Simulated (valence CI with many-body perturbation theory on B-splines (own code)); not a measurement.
## E1 transitions of Ra LXXXIII

Computed by relativistic CI+MBPT: four valence electrons over a frozen Dirac-Fock core [He], radial functions for each j: 11 s, 11 p, 9 d, 7 f, 5 g, 2 h, 1 i, with the one-electron correlation potential Σ1 (screened to all orders), the two-electron term Σ2, the three-electron term Σ3, Breit, model QED; selected single and double excitations, second order for the rest (own B-spline code, finite nucleus).

The last digits are not significant, and no measured levels were compared; by estimate large intervals hold to a few tenths of a per cent, small ones and those within an open d or f shell to about a per cent. Among the levels kept, up to 280 cm⁻¹ of a level comes from second order outside the variational space, and about a tenth of that is noise between levels of different J, which matters for small intervals.

Lines 1 to 50 of 252 in falling wavelength, among levels below 1524.1 Ry, chosen from the strongest by gf and those to the six lowest levels. Wavelengths and rates use the calculated energies. Electric multipoles are in the length gauge, E1 and E2 with the static RPA response of the core. Weak lines are less certain than strong ones. Lines between different terms over intervals too small for the method are left out, as are lines whose strength nearly cancels. The highest levels of a list are the least certain.

Levels are named by their leading jj configuration (3d3/2^4 stands for four electrons in 3d with j = 3/2), which in mixed levels can hold well under half, so a name can repeat and another be missing. Letters in brackets count levels of one name in rising energy.

```tsv
λ vac (nm)	Upper	Lower	A (s⁻¹)	S (a.u.) with core polarisation	S without
3.931	(2s 2p1/2 2p3/2^2) J=2 [a]	(2s^2 2p3/2^2) J=2	4.19e+09	6.28e-04	6.29e-04
3.863	(2s 2p1/2^2 3d5/2) J=3	(2s 2p1/2^2 3p3/2) J=2	2.10e+11	4.19e-02	4.19e-02
3.799	(2s^2 2p1/2 3d5/2) J=2	(2s^2 2p1/2 3p3/2) J=1	1.43e+11	1.93e-02	1.93e-02
3.766	(2s^2 2p3/2 3d5/2) J=3	(2s^2 2p3/2 3p3/2) J=2	1.68e+11	3.11e-02	3.11e-02
3.713	(2s^2 2p1/2 3d5/2) J=3	(2s^2 2p1/2 3p3/2) J=2	2.17e+11	3.83e-02	3.83e-02
3.685	(2s 2p1/2^2 3d5/2) J=2	(2s 2p1/2^2 3p3/2) J=1	2.09e+11	2.58e-02	2.58e-02
3.658	(2s^2 2p3/2 3d5/2) J=4	(2s^2 2p3/2 3p3/2) J=3	2.41e+11	5.23e-02	5.23e-02
3.561	(2s^2 2p3/2 3d5/2) J=2	(2s^2 2p3/2 3p3/2) J=1	1.62e+11	1.81e-02	1.81e-02
3.425	(2s 2p1/2 2p3/2^2) J=3	(2s^2 2p3/2^2) J=2	2.24e+10	3.11e-03	3.11e-03
3.177	(2s 2p1/2^2 2p3/2) J=2	(2s^2 2p1/2 2p3/2) J=2	2.39e+10	1.89e-03	1.90e-03
3.043	(2s 2p1/2^2 2p3/2) J=2	(2s^2 2p1/2 2p3/2) J=1	2.91e+10	2.02e-03	2.02e-03
2.586	(2s 2p1/2 2p3/2^2) J=1 [a]	(2s^2 2p3/2^2) J=2	4.79e+10	1.23e-03	1.23e-03
2.554	(2s 2p1/2 2p3/2^2) J=2 [b]	(2s^2 2p3/2^2) J=2	3.68e+10	1.51e-03	1.52e-03
2.469	(2s 2p1/2^2 2p3/2) J=1	(2s^2 2p1/2 2p3/2) J=2	8.72e+10	1.94e-03	1.95e-03
2.387	(2s 2p1/2^2 2p3/2) J=1	(2s^2 2p1/2 2p3/2) J=1	1.90e+10	3.83e-04	3.83e-04
1.225	(2s 2p1/2 2p3/2 3d3/2) J=3 [b]	(2s 2p1/2 2p3/2 3p1/2) J=2 [b]	2.49e+12	1.58e-02	1.58e-02
1.217	(2s^2 2p1/2 3d3/2) J=1	(2s^2 2p1/2 3p1/2) J=0	3.27e+12	8.72e-03	8.72e-03
1.214	(2s 2p1/2 2p3/2 3d3/2) J=2 [b]	(2s 2p1/2 2p3/2 3p1/2) J=2 [b]	3.45e+12	1.52e-02	1.52e-02
1.199	(2s 2p1/2 2p3/2 3d3/2) J=1 [b]	(2s 2p1/2 2p3/2 3p1/2) J=2 [b]	4.51e+12	1.15e-02	1.15e-02
1.189	(2s^2 2p3/2 3d3/2) J=2	(2s^2 2p3/2 3p1/2) J=2	2.58e+12	1.07e-02	1.07e-02
1.188	(2s^2 2p3/2 3d3/2) J=2	(2s^2 2p3/2 3p1/2) J=1	2.65e+12	1.10e-02	1.10e-02
1.185	(2s 2p1/2 2p3/2 3d3/2) J=2 [a]	(2s 2p1/2 2p3/2 3p1/2) J=2 [a]	2.60e+12	1.07e-02	1.07e-02
1.184	(2s 2p1/2^2 3d3/2) J=1	(2s 2p1/2^2 3p1/2) J=0	3.64e+12	8.95e-03	8.95e-03
1.178	(2s^2 2p3/2 3d3/2) J=3	(2s^2 2p3/2 3p1/2) J=2	5.40e+12	3.05e-02	3.05e-02
1.178	(2s 2p1/2 2p3/2 3d3/2) J=2 [c]	(2s 2p1/2 2p3/2 3p1/2) J=2 [c]	1.29e+12	5.22e-03	5.22e-03
1.177	(2s 2p1/2^2 3p3/2) J=1	(2s 2p1/2^2 3s) J=0	5.32e+12	1.29e-02	1.29e-02
1.177	(2s 2p1/2 2p3/2 3p3/2) J=1 [a]	(2s 2p1/2 2p3/2 3s) J=1 [a]	6.26e+12	1.51e-02	1.51e-02
1.176	(2s 2p1/2 2p3/2 3d3/2) J=2 [c]	(2s 2p1/2 2p3/2 3p1/2) J=1 [b]	3.94e+12	1.58e-02	1.58e-02
1.176	(2s 2p1/2^2 3d3/2) J=2	(2s 2p1/2^2 3p1/2) J=1	5.42e+12	2.17e-02	2.17e-02
1.174	(2s 2p1/2 2p3/2 3d3/2) J=3 [c]	(2s 2p1/2 2p3/2 3p1/2) J=2 [c]	5.45e+12	3.05e-02	3.05e-02
1.173	(2s 2p1/2 2p3/2 3d3/2) J=3 [a]	(2s 2p1/2 2p3/2 3p1/2) J=2 [a]	4.92e+12	2.74e-02	2.74e-02
1.173	(2s 2p1/2 2p3/2 3d3/2) J=2 [a]	(2s 2p1/2 2p3/2 3p1/2) J=1 [a]	2.72e+12	1.08e-02	1.08e-02
1.172	(2s^2 2p1/2 3d3/2) J=2	(2s^2 2p1/2 3p1/2) J=1	5.47e+12	2.18e-02	2.18e-02
1.171	(2s^2 2p3/2 3d3/2) J=1	(2s^2 2p3/2 3p1/2) J=1	4.51e+12	1.07e-02	1.07e-02
1.169	(2s 2p1/2 2p3/2 3d3/2) J=4	(2s 2p1/2 2p3/2 3p1/2) J=3	5.47e+12	3.88e-02	3.88e-02
1.169	(2s 2p1/2 2p3/2 3p3/2) J=2 [b]	(2s 2p1/2 2p3/2 3s) J=2 [b]	4.69e+12	1.85e-02	1.85e-02
1.167	(2s 2p1/2 2p3/2 3d3/2) J=1 [a]	(2s 2p1/2 2p3/2 3p1/2) J=1 [a]	4.68e+12	1.10e-02	1.10e-02
1.165	(2s^2 2p3/2 3p3/2) J=1	(2s^2 2p3/2 3s) J=1	6.79e+12	1.59e-02	1.59e-02
1.164	(2s 2p1/2 2p3/2 3d3/2) J=1 [c]	(2s 2p1/2 2p3/2 3p1/2) J=0	3.71e+12	8.67e-03	8.67e-03
1.164	(2s 2p1/2 2p3/2 3p3/2) J=2 [c]	(2s 2p1/2 2p3/2 3s) J=1 [c]	7.01e+12	2.72e-02	2.72e-02
1.163	(2s 2p1/2 2p3/2 3p3/2) J=3 [c]	(2s 2p1/2 2p3/2 3s) J=2 [c]	7.05e+12	3.83e-02	3.83e-02
1.159	(2s 2p1/2 2p3/2 3d3/2) J=3 [b]	(2s 2p1/2 2p3/2 3p1/2) J=3	2.73e+12	1.47e-02	1.47e-02
1.158	(2s 2p1/2 2p3/2 3p3/2) J=4	(2s 2p1/2 2p3/2 3s) J=3	6.77e+12	4.67e-02	4.67e-02
1.156	(2s 2p1/2 2p3/2 3p3/2) J=2 [a]	(2s 2p1/2 2p3/2 3s) J=1 [a]	3.62e+12	1.38e-02	1.38e-02
1.154	(2s^2 2p3/2 3p3/2) J=3	(2s^2 2p3/2 3s) J=2	8.52e+12	4.52e-02	4.52e-02
1.154	(2s 2p1/2 2p3/2 3p3/2) J=3 [b]	(2s 2p1/2 2p3/2 3s) J=2 [b]	3.05e+12	1.62e-02	1.62e-02
1.151	(2s 2p1/2 2p3/2 3p3/2) J=3 [a]	(2s 2p1/2 2p3/2 3s) J=2 [a]	8.45e+12	4.45e-02	4.45e-02
1.149	(2s 2p1/2 2p3/2 3d3/2) J=2 [b]	(2s 2p1/2 2p3/2 3p1/2) J=3	1.41e+12	5.30e-03	5.30e-03
1.147	(2s 2p1/2 2p3/2 3p3/2) J=1 [b]	(2s 2p1/2 2p3/2 3s) J=2 [b]	6.88e+12	1.54e-02	1.54e-02
1.139	(2s 2p1/2 2p3/2 3p3/2) J=2 [d]	(2s 2p1/2 2p3/2 3s) J=2 [c]	3.41e+12	1.25e-02	1.25e-02
```

The calculation behind this needed 3.9 min of wall time on one thread of Arm Neoverse V1. The host was shared, so the time is rough.
